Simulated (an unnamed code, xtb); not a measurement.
System: sum formula GeHF₃ (charge 0, singlet). SMILES: [F][GeH]([F])[F]

Atoms: F1, Ge2, F3, F4, H5. Bonds: F1-Ge2, Ge2-F3, Ge2-F4, Ge2-H5.

Optimised bond lengths (Å) and angles (degrees) at several levels: GFN1-xTB with xtb; PBE/def2-TZVP with the unnamed code; MP2/def2-TZVP with the unnamed code.

| coordinate | GFN1-xTB | PBE/def2-TZVP | MP2/def2-TZVP |
|---|---|---|---|
| F1-Ge2 | 1.692 | 1.732 | ? |
| Ge2-F3 | 1.692 | 1.732 | ? |
| Ge2-H5 | 1.452 | 1.530 | ? |
| F1-Ge2-F3 | 103.9 | 106.5 | ? |
| F1-Ge2-H5 | 114.6 | 112.3 | ? |

Task: Some entries are withheld; supply them.

Result: 
- F1-Ge2, MP2/def2-TZVP: 1.711
- Ge2-F3, MP2/def2-TZVP: 1.711
- Ge2-H5, MP2/def2-TZVP: 1.517
- F1-Ge2-F3, MP2/def2-TZVP: 106.8
- F1-Ge2-H5, MP2/def2-TZVP: 112.1
